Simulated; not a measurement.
Relaxation of trans-Mn(NH3)2(malonaldehydate)2 (C6H12MnN2O4) with UKS PBE-D4/def2-SVP.

```sh
$ dft run in.yaml --threads 2 --pin off --events-out ev --progress --plain --max-ram 32768MiB --backend cuda --devices 0, --max-vram 18GiB
```

```yaml
crystal:
  periodic: [false, false, false]
  atoms:
    - {symbol: C, position_ang: [2.880850, 1.075940, -0.014540]}
    - {symbol: C, position_ang: [2.497640, 2.410310, -0.170190]}
    - {symbol: C, position_ang: [1.175180, 2.843390, -0.053230]}
    - {symbol: C, position_ang: [-2.882430, -1.117980, -0.036190]}
    - {symbol: C, position_ang: [-2.484920, -2.449100, -0.180660]}
    - {symbol: C, position_ang: [-1.155790, -2.866610, -0.081240]}
    - {symbol: Mn, position_ang: [-0.003550, -0.003940, 0.166160]}
    - {symbol: N, position_ang: [-0.024000, 0.011490, 2.651890]}
    - {symbol: N, position_ang: [0.005450, 0.047550, -2.312710]}
    - {symbol: O, position_ang: [2.158890, 0.106790, 0.328600]}
    - {symbol: O, position_ang: [0.173030, 2.163900, 0.281980]}
    - {symbol: O, position_ang: [-2.169620, -0.133800, 0.277870]}
    - {symbol: O, position_ang: [-0.154270, -2.174450, 0.222600]}
    - {symbol: H, position_ang: [-0.726860, -0.615860, 3.022780]}
    - {symbol: H, position_ang: [-0.218780, 0.957170, 2.957340]}
    - {symbol: H, position_ang: [0.891900, -0.271680, 2.979460]}
    - {symbol: H, position_ang: [0.688650, 0.709710, -2.663180]}
    - {symbol: H, position_ang: [-0.912650, 0.318100, -2.648780]}
    - {symbol: H, position_ang: [0.229890, -0.873850, -2.672830]}
    - {symbol: H, position_ang: [3.936290, 0.846330, -0.248220]}
    - {symbol: H, position_ang: [3.247540, 3.127880, -0.463780]}
    - {symbol: H, position_ang: [0.989520, 3.901610, -0.311380]}
    - {symbol: H, position_ang: [-3.945590, -0.907210, -0.251500]}
    - {symbol: H, position_ang: [-3.231080, -3.179020, -0.451110]}
    - {symbol: H, position_ang: [-0.965280, -3.926680, -0.329150]}
basis:
  gaussian: {orbitals: def2-SVP}
magnetization: {spin_polarized: true, initial_magnetization: 5}
hamiltonian: {xc: pbe, dispersion: d4}
scf: {lower_state_search: "off"}
output: {orbitals: {seedname: orbitals}}
relax: {f_tol: 0.03, max_steps: 70}
```

It took 36 s on 2 threads of AMD EPYC 7R13 on a shared host and a share (18 GiB) of an NVIDIA H100 80GB HBM3, peak host memory 0.93 GiB.

Positions (Å) and forces (eV/Å) at steps 1, 2, 3, 4, 5, 6, 7, 8, 9, 10, 11 of 12:

```xyz
25
step=1 energy=-48866.7014 eV
C     2.881    1.076   -0.015    0.204    0.023   -0.007
C     2.498    2.410   -0.170   -0.063   -0.089   -0.100
C     1.175    2.843   -0.053    0.011    0.204    0.007
C    -2.882   -1.118   -0.036   -0.240   -0.102   -0.042
C    -2.485   -2.449   -0.181    0.071    0.087   -0.040
C    -1.156   -2.867   -0.081   -0.096   -0.242   -0.053
Mn   -0.004   -0.004    0.166   -0.023   -0.013    0.479
N    -0.024    0.011    2.652   -0.012   -0.065   -1.333
N     0.005    0.048   -2.313    0.004   -0.030    1.315
O     2.159    0.107    0.329   -0.774   -0.857    0.077
O     0.173    2.164    0.282   -0.891   -0.757    0.079
O    -2.170   -0.134    0.278    0.828    0.937    0.074
O    -0.154   -2.174    0.223    0.948    0.831    0.086
H    -0.727   -0.616    3.023   -0.373   -0.332    0.251
H    -0.219    0.957    2.957   -0.071    0.511    0.236
H     0.892   -0.272    2.979    0.479   -0.112    0.246
H     0.689    0.710   -2.663    0.365    0.357   -0.235
H    -0.913    0.318   -2.649   -0.454    0.119   -0.235
H     0.230   -0.874   -2.673    0.092   -0.454   -0.247
H     3.936    0.846   -0.248    0.629   -0.108   -0.016
H     3.248    3.128   -0.464    0.530    0.504   -0.237
H     0.990    3.902   -0.311   -0.087    0.638   -0.040
H    -3.946   -0.907   -0.252   -0.635    0.102   -0.014
H    -3.231   -3.179   -0.451   -0.536   -0.522   -0.220
H    -0.965   -3.927   -0.329    0.094   -0.632   -0.030
25
step=2 energy=-48867.0290 eV
C     2.858    1.033   -0.050    0.295   -0.084    0.353
C     2.460    2.376   -0.214   -0.083   -0.083   -0.275
C     1.129    2.823   -0.086   -0.079    0.281    0.306
C    -2.868   -1.077   -0.075   -0.284    0.037    0.320
C    -2.458   -2.418   -0.216    0.077    0.092   -0.249
C    -1.118   -2.847   -0.118    0.045   -0.313    0.336
Mn   -0.008   -0.006    0.197   -0.019   -0.030    0.047
N    -0.012    0.014    2.495   -0.022   -0.040   -0.462
N     0.010    0.045   -2.119    0.008   -0.009    0.402
O     2.134    0.044    0.268   -0.044   -0.123   -0.122
O     0.109    2.140    0.223   -0.131   -0.055   -0.096
O    -2.152   -0.072    0.207    0.076    0.153   -0.120
O    -0.099   -2.150    0.158    0.147    0.089   -0.122
H    -0.721   -0.617    2.876   -0.106   -0.090    0.147
H    -0.210    0.964    2.816   -0.023    0.158    0.129
H     0.906   -0.268    2.847    0.143   -0.030    0.120
H     0.701    0.714   -2.471    0.110    0.109   -0.114
H    -0.908    0.322   -2.477   -0.125    0.041   -0.099
H     0.236   -0.876   -2.504    0.030   -0.124   -0.099
H     3.960    0.831   -0.167   -0.052    0.002   -0.081
H     3.228    3.112   -0.475    0.120    0.116   -0.053
H     0.968    3.927   -0.234    0.000   -0.029   -0.067
H    -3.974   -0.893   -0.178    0.032    0.009   -0.077
H    -3.221   -3.168   -0.451   -0.121   -0.119   -0.042
H    -0.950   -3.952   -0.251    0.006    0.044   -0.083
25
step=3 energy=-48867.0004 eV rejected
C     2.863    1.029   -0.009   -0.016   -0.292   -0.643
C     2.449    2.368   -0.210    0.040    0.041    0.351
C     1.119    2.828   -0.048   -0.236   -0.015   -0.544
C    -2.881   -1.077   -0.031    0.017    0.298   -0.606
C    -2.461   -2.419   -0.192   -0.034   -0.053    0.400
C    -1.121   -2.861   -0.066    0.291    0.030   -0.680
Mn   -0.011   -0.010    0.192   -0.027   -0.036   -0.039
N    -0.016    0.009    2.448   -0.020   -0.020   -0.024
N     0.031    0.060   -2.077    0.003    0.000   -0.021
O     2.132    0.019    0.238    0.236    0.231    0.211
O     0.083    2.135    0.201    0.204    0.212    0.191
O    -2.155   -0.051    0.169   -0.222   -0.253    0.168
O    -0.082   -2.152    0.125   -0.261   -0.221    0.196
H    -0.719   -0.619    2.857    0.030    0.027    0.049
H    -0.207    0.963    2.779    0.004   -0.013    0.048
H     0.909   -0.269    2.801   -0.012    0.006    0.047
H     0.728    0.727   -2.436   -0.010   -0.010   -0.020
H    -0.886    0.342   -2.448    0.021   -0.002   -0.023
H     0.253   -0.863   -2.473   -0.002    0.020   -0.021
H     3.958    0.819   -0.204   -0.162    0.097    0.224
H     3.222    3.113   -0.461   -0.037   -0.034    0.045
H     0.950    3.926   -0.260    0.072   -0.138    0.188
H    -3.981   -0.883   -0.210    0.163   -0.082    0.209
H    -3.233   -3.176   -0.405    0.042    0.041    0.052
H    -0.945   -3.958   -0.279   -0.082    0.166    0.243
25
step=4 energy=-48867.0591 eV
C     2.863    1.029   -0.039    0.067   -0.084    0.008
C     2.454    2.371   -0.223   -0.030   -0.029   -0.027
C     1.123    2.827   -0.073   -0.072    0.061    0.000
C    -2.876   -1.075   -0.064   -0.059    0.087   -0.005
C    -2.458   -2.417   -0.215    0.026    0.023   -0.005
C    -1.118   -2.855   -0.104    0.081   -0.069   -0.005
Mn   -0.010   -0.008    0.198   -0.019   -0.025    0.006
N    -0.015    0.011    2.477   -0.018   -0.021   -0.151
N     0.019    0.052   -2.096    0.009    0.004    0.108
O     2.137    0.031    0.255    0.081    0.044   -0.013
O     0.096    2.141    0.216    0.037    0.070   -0.002
O    -2.156   -0.060    0.184   -0.070   -0.050   -0.029
O    -0.089   -2.153    0.138   -0.051   -0.060   -0.023
H    -0.720   -0.617    2.882    0.001    0.002    0.055
H    -0.208    0.964    2.808    0.002    0.017    0.050
H     0.907   -0.268    2.833    0.017    0.001    0.049
H     0.711    0.719   -2.460    0.012    0.012   -0.033
H    -0.900    0.329   -2.463   -0.007    0.006   -0.030
H     0.243   -0.871   -2.489    0.004   -0.008   -0.029
H     3.963    0.829   -0.175   -0.070    0.029    0.016
H     3.225    3.112   -0.477    0.011    0.012   -0.006
H     0.963    3.930   -0.237    0.022   -0.057    0.020
H    -3.980   -0.890   -0.185    0.063   -0.023    0.018
H    -3.227   -3.172   -0.435   -0.012   -0.011    0.006
H    -0.949   -3.958   -0.255   -0.024    0.069    0.022
25
step=5 energy=-48867.0649 eV
C     2.867    1.030   -0.059   -0.057   -0.014    0.005
C     2.440    2.363   -0.272    0.003    0.015   -0.018
C     1.117    2.829   -0.078   -0.009   -0.049    0.009
C    -2.899   -1.089   -0.076    0.009   -0.010   -0.009
C    -2.479   -2.433   -0.209   -0.036   -0.039   -0.003
C    -1.140   -2.879   -0.103   -0.014    0.011   -0.013
Mn   -0.016   -0.023    0.209   -0.013   -0.021   -0.016
N    -0.023   -0.001    2.467   -0.006   -0.007    0.066
N     0.067    0.090   -2.062    0.016    0.016   -0.077
O     2.159    0.032    0.270   -0.038    0.016   -0.003
O     0.097    2.153    0.253    0.020   -0.036   -0.006
O    -2.182   -0.067    0.141    0.084    0.029   -0.002
O    -0.103   -2.183    0.109    0.029    0.082    0.003
H    -0.717   -0.618    2.907   -0.012   -0.014    0.000
H    -0.211    0.954    2.802   -0.002    0.022   -0.014
H     0.900   -0.269    2.833    0.020   -0.005   -0.013
H     0.772    0.764   -2.395   -0.020   -0.021    0.015
H    -0.838    0.381   -2.457    0.014    0.009    0.020
H     0.297   -0.820   -2.483    0.010    0.013    0.021
H     3.967    0.844   -0.201    0.012    0.001    0.003
H     3.205    3.104   -0.555   -0.019   -0.016    0.002
H     0.963    3.931   -0.238    0.002    0.008    0.005
H    -4.004   -0.915   -0.178   -0.007   -0.004    0.005
H    -3.253   -3.192   -0.400    0.016    0.017    0.010
H    -0.987   -3.986   -0.227   -0.002   -0.003    0.009
25
step=6 energy=-48867.0687 eV
C     2.853    1.018   -0.067   -0.008   -0.005    0.006
C     2.423    2.347   -0.299    0.005    0.011   -0.008
C     1.104    2.816   -0.083   -0.004   -0.003    0.013
C    -2.895   -1.086   -0.080    0.001   -0.006   -0.008
C    -2.476   -2.431   -0.208   -0.022   -0.026    0.004
C    -1.138   -2.876   -0.104   -0.011    0.002   -0.010
Mn   -0.019   -0.026    0.217   -0.023   -0.024   -0.006
N    -0.029   -0.008    2.480   -0.004   -0.001    0.043
N     0.092    0.114   -2.054    0.011    0.011   -0.071
O     2.149    0.027    0.291   -0.025    0.006    0.002
O     0.092    2.144    0.277    0.006   -0.025   -0.002
O    -2.177   -0.063    0.129    0.066    0.018   -0.004
O    -0.099   -2.179    0.102    0.016    0.063    0.000
H    -0.719   -0.624    2.929   -0.004   -0.005    0.002
H    -0.216    0.950    2.806   -0.001    0.006   -0.010
H     0.898   -0.271    2.840    0.007   -0.001   -0.010
H     0.800    0.789   -2.379   -0.020   -0.021    0.026
H    -0.810    0.408   -2.452    0.006    0.013    0.013
H     0.322   -0.794   -2.479    0.014    0.004    0.012
H     3.951    0.830   -0.219    0.012   -0.003   -0.002
H     3.184    3.084   -0.601   -0.020   -0.018   -0.006
H     0.947    3.916   -0.252   -0.001    0.010    0.000
H    -4.001   -0.911   -0.180   -0.012   -0.002    0.002
H    -3.252   -3.190   -0.392    0.009    0.009    0.007
H    -0.984   -3.983   -0.222   -0.001   -0.010    0.005
25
step=7 energy=-48867.0688 eV
C     2.853    1.018   -0.064   -0.012   -0.002    0.008
C     2.424    2.347   -0.299    0.007    0.021   -0.011
C     1.104    2.815   -0.086   -0.002   -0.007    0.015
C    -2.895   -1.086   -0.085   -0.003   -0.006   -0.007
C    -2.476   -2.431   -0.207   -0.022   -0.035    0.004
C    -1.137   -2.876   -0.100   -0.013    0.002   -0.012
Mn   -0.019   -0.026    0.216   -0.025   -0.026   -0.003
N    -0.029   -0.011    2.480   -0.003    0.000    0.037
N     0.091    0.118   -2.054    0.013    0.010   -0.068
O     2.149    0.029    0.297   -0.025   -0.006    0.001
O     0.092    2.144    0.274    0.005   -0.024    0.001
O    -2.177   -0.063    0.122    0.067    0.030    0.000
O    -0.099   -2.179    0.105    0.019    0.067   -0.001
H    -0.718   -0.626    2.930   -0.008   -0.007    0.002
H    -0.212    0.947    2.808   -0.002    0.010   -0.006
H     0.899   -0.277    2.836    0.011   -0.002   -0.010
H     0.798    0.792   -2.379   -0.017   -0.020    0.024
H    -0.812    0.414   -2.448    0.000    0.016    0.012
H     0.318   -0.790   -2.482    0.018   -0.001    0.008
H     3.951    0.829   -0.216    0.013   -0.002   -0.001
H     3.184    3.083   -0.603   -0.018   -0.019   -0.007
H     0.947    3.915   -0.258   -0.001    0.013    0.000
H    -4.001   -0.912   -0.185   -0.010    0.000    0.002
H    -3.251   -3.191   -0.389    0.008    0.006    0.006
H    -0.984   -3.983   -0.214    0.000   -0.016    0.005
25
step=8 energy=-48867.0712 eV
C     2.817    0.990   -0.084   -0.035   -0.094    0.062
C     2.374    2.304   -0.378   -0.032   -0.007    0.049
C     1.069    2.782   -0.093   -0.101   -0.042    0.042
C    -2.895   -1.084   -0.103    0.011    0.002   -0.007
C    -2.481   -2.434   -0.192   -0.001    0.004    0.015
C    -1.141   -2.875   -0.096    0.010   -0.002    0.011
Mn   -0.031   -0.040    0.234   -0.038   -0.022   -0.008
N    -0.047   -0.034    2.510    0.001   -0.022    0.023
N     0.172    0.188   -2.036    0.009    0.031   -0.075
O     2.128    0.023    0.369    0.123    0.186   -0.090
O     0.082    2.123    0.361    0.213    0.109   -0.098
O    -2.171   -0.056    0.062    0.011   -0.021    0.001
O    -0.098   -2.174    0.071   -0.028    0.005   -0.002
H    -0.719   -0.643    2.996    0.031    0.029   -0.019
H    -0.220    0.932    2.821   -0.001   -0.021   -0.013
H     0.896   -0.289    2.837   -0.033    0.008   -0.014
H     0.901    0.871   -2.297   -0.063   -0.067    0.039
H    -0.712    0.517   -2.449    0.027    0.004    0.021
H     0.404   -0.700   -2.501    0.014    0.026    0.029
H     3.908    0.794   -0.273   -0.018   -0.027    0.001
H     3.117    3.027   -0.757   -0.082   -0.082    0.027
H     0.902    3.875   -0.297   -0.024   -0.008    0.013
H    -4.001   -0.911   -0.190   -0.011    0.014   -0.002
H    -3.260   -3.198   -0.337    0.006    0.009    0.004
H    -0.991   -3.986   -0.176    0.012   -0.013   -0.009
25
step=9 energy=-48867.0736 eV
C     2.829    1.001   -0.073   -0.034   -0.054   -0.008
C     2.391    2.321   -0.345   -0.020   -0.010    0.015
C     1.081    2.794   -0.086   -0.045   -0.024    0.029
C    -2.896   -1.086   -0.095   -0.003   -0.002    0.010
C    -2.483   -2.435   -0.186   -0.001    0.002    0.010
C    -1.143   -2.877   -0.092    0.003   -0.007   -0.013
Mn   -0.029   -0.038    0.220   -0.020   -0.012   -0.002
N    -0.042   -0.030    2.493   -0.002   -0.004    0.008
N     0.147    0.165   -2.050    0.005    0.008   -0.023
O     2.133    0.026    0.344    0.051    0.078   -0.022
O     0.086    2.127    0.333    0.085    0.045   -0.035
O    -2.171   -0.059    0.073    0.005   -0.005   -0.005
O    -0.101   -2.175    0.076   -0.004    0.004    0.001
H    -0.716   -0.641    2.972    0.006    0.005   -0.003
H    -0.221    0.935    2.804    0.000   -0.004   -0.004
H     0.898   -0.282    2.826   -0.005    0.002   -0.005
H     0.872    0.847   -2.315   -0.008   -0.010    0.003
H    -0.738    0.487   -2.465    0.009    0.002    0.013
H     0.385   -0.726   -2.504    0.007    0.009    0.011
H     3.921    0.804   -0.256   -0.001   -0.003    0.009
H     3.138    3.047   -0.703   -0.021   -0.022    0.012
H     0.914    3.890   -0.275   -0.007   -0.004   -0.002
H    -4.002   -0.910   -0.183   -0.002    0.005   -0.006
H    -3.262   -3.198   -0.335   -0.001    0.002    0.002
H    -0.991   -3.987   -0.181    0.002   -0.001    0.004
25
step=10 energy=-48867.0739 eV
C     2.826    0.999   -0.082    0.005    0.027    0.096
C     2.389    2.321   -0.343    0.000    0.000   -0.027
C     1.079    2.795   -0.083   -0.008   -0.020   -0.033
C    -2.903   -1.091   -0.089    0.007    0.001   -0.062
C    -2.491   -2.442   -0.167   -0.006   -0.004    0.017
C    -1.150   -2.883   -0.084   -0.007   -0.005    0.024
Mn   -0.035   -0.043    0.211   -0.004   -0.001    0.000
N    -0.044   -0.036    2.481   -0.001    0.002    0.008
N     0.165    0.182   -2.053   -0.018   -0.019   -0.010
O     2.130    0.026    0.337   -0.006   -0.023   -0.021
O     0.085    2.125    0.328   -0.012   -0.001    0.022
O    -2.175   -0.063    0.060    0.005    0.000    0.013
O    -0.107   -2.179    0.070    0.003    0.007   -0.014
H    -0.712   -0.647    2.968   -0.003   -0.004   -0.004
H    -0.224    0.929    2.791   -0.001    0.007    0.000
H     0.899   -0.284    2.808    0.007    0.000   -0.002
H     0.891    0.866   -2.307    0.015    0.012    0.005
H    -0.718    0.504   -2.472   -0.001    0.000   -0.002
H     0.409   -0.707   -2.509    0.002    0.001   -0.002
H     3.920    0.804   -0.252    0.001   -0.003   -0.035
H     3.135    3.047   -0.697    0.010    0.007   -0.002
H     0.911    3.890   -0.271    0.009    0.010    0.013
H    -4.008   -0.913   -0.182    0.000   -0.002    0.023
H    -3.272   -3.205   -0.302    0.002    0.003    0.003
H    -0.999   -3.994   -0.161    0.001    0.005   -0.009
25
step=11 energy=-48867.0747 eV
C     2.821    0.996   -0.078    0.002    0.015   -0.023
C     2.381    2.316   -0.346    0.013    0.009   -0.012
C     1.072    2.790   -0.082    0.029    0.014    0.016
C    -2.906   -1.093   -0.092    0.005    0.000    0.013
C    -2.498   -2.446   -0.152   -0.003    0.005    0.005
C    -1.156   -2.887   -0.077    0.007    0.007   -0.014
Mn   -0.040   -0.047    0.204    0.005    0.005   -0.001
N    -0.046   -0.039    2.475   -0.003   -0.004    0.009
N     0.185    0.196   -2.056   -0.013   -0.013   -0.002
O     2.126    0.024    0.341   -0.016   -0.043    0.023
O     0.083    2.121    0.338   -0.052   -0.022    0.016
O    -2.176   -0.064    0.041   -0.007   -0.016   -0.011
O    -0.111   -2.181    0.056   -0.015   -0.011   -0.003
H    -0.708   -0.651    2.969    0.001    0.000   -0.004
H    -0.228    0.926    2.781    0.000    0.004   -0.001
H     0.901   -0.281    2.797    0.001    0.000   -0.003
H     0.913    0.886   -2.293    0.006    0.006    0.007
H    -0.693    0.521   -2.482    0.000   -0.002   -0.007
H     0.438   -0.687   -2.518   -0.001    0.001   -0.004
H     3.912    0.797   -0.265    0.005    0.011    0.006
H     3.126    3.041   -0.705    0.016    0.014   -0.005
H     0.904    3.886   -0.265    0.005    0.005   -0.010
H    -4.013   -0.915   -0.171    0.008    0.000   -0.003
H    -3.280   -3.211   -0.270    0.007    0.008    0.003
H    -1.005   -3.998   -0.148    0.000    0.008    0.007
```
